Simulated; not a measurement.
Start from `C[SiH]1C[SiH2]C1` and change one atom or group to get `S[SiH]1C[SiH2]C1`.

PBE0-D4/def2-TZVP geometries, multiplicity 1. Each molecule was computed in one conformer, which needn't be the lowest.

```csv
property,`C[SiH]1C[SiH2]C1`
LUMO energy (PBE0/def2-TZVPP) / eV,0.38
size of the dipole moment (PBE/def2-TZVPP) / D,1.16
HOMO–LUMO gap (PBE/def2-TZVPP) / eV,5.89
HOMO energy (PBE/def2-TZVPP) / eV,-6.31
HOMO–LUMO gap (PBE0/def2-TZVPP) / eV,7.87
HOMO energy (ωB97M-V/def2-TZVPP) / eV,-9.64
```

(1) What does the change do to each property? (Estimate.)

Results:

(1) Computed: 
```
                                      property  `S[SiH]1C[SiH2]C1`  shift
            LUMO energy (PBE0/def2-TZVPP) / eV               -0.05  -0.43
size of the dipole moment (PBE/def2-TZVPP) / D                0.78  -0.38
           HOMO–LUMO gap (PBE/def2-TZVPP) / eV                5.16  -0.73
             HOMO energy (PBE/def2-TZVPP) / eV               -6.06   0.25
          HOMO–LUMO gap (PBE0/def2-TZVPP) / eV                7.19  -0.68
         HOMO energy (ωB97M-V/def2-TZVPP) / eV               -9.40   0.24
```

With PBE0 the HOMO rises by 0.25 eV and the LUMO falls by 0.43 eV, so the gap narrows by about 0.68 eV. PBE moves the HOMO by 0.25 eV and ωB97M-V by 0.24 eV. Dipoles are sizes alone; their direction can turn.

Positive LUMOs are unbound, so they and the gaps depend on the basis.

Wall-clock times of runs on species here (13 to 15 atoms): PBE0-D4/def2-TZVPP single point (2 runs), 3.7 to 3.8 s each; wB97M-V/def2-TZVPP single point (2 runs), 13 to 14 s each; PBE0-D4/def2-TZVP relaxation (2 runs), 35 to 37 s each. They ran on 4 threads of AMD EPYC 7B13 or Arm Neoverse V2. The hosts were shared with other jobs. The program was a development build.
